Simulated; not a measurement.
Results of a calculation; reference values are marked as such.
All-electron atom: U13+ in [Xe] 4f14 5d10 6s1. Code: a radial shooting solver on a logarithmic mesh with Libxc functionals. Model: Dirac Kohn-Sham, relativistic LDA (MacDonald-Vosko exchange, VWN5 correlation), spin-unpolarised, spherical densities, finite nucleus; Fermi nuclear charge, rms radius 5.8571 fm.

Unscreened Slater integrals over Kohn-Sham orbitals (eV). Large and small components are both included.

F0(6s1/2,6s1/2): 18.929
F0(6s1/2,5d5/2): 21.745
G2(6s1/2,5d5/2): 4.0593
F0(6s1/2,5d3/2): 21.881
G2(6s1/2,5d3/2): 3.7163
F0(6s1/2,5p3/2): 22.314
G1(6s1/2,5p3/2): 2.4612
F0(5d5/2,5d5/2): 28.459
F2(5d5/2,5d5/2): 15.175
F4(5d5/2,5d5/2): 10.398
F0(5d5/2,5d3/2): 28.838
F2(5d5/2,5d3/2): 15.351
G2(5d5/2,5d3/2): 15.305
G4(5d5/2,5d3/2): 10.488
F0(5d5/2,5p3/2): 30.053
F2(5d5/2,5p3/2): 15.891
G1(5d5/2,5p3/2): 20.006
G3(5d5/2,5p3/2): 12.675
F0(5d3/2,5d3/2): 29.240
F2(5d3/2,5d3/2): 15.567
F0(5d3/2,5p3/2): 30.524
F2(5d3/2,5p3/2): 16.228
G1(5d3/2,5p3/2): 20.586
G3(5d3/2,5p3/2): 13.054
F0(5p3/2,5p3/2): 32.040
F2(5p3/2,5p3/2): 17.300

Time and hardware: the calculation behind this took 0.17 s of wall time on one thread (processor not recorded).
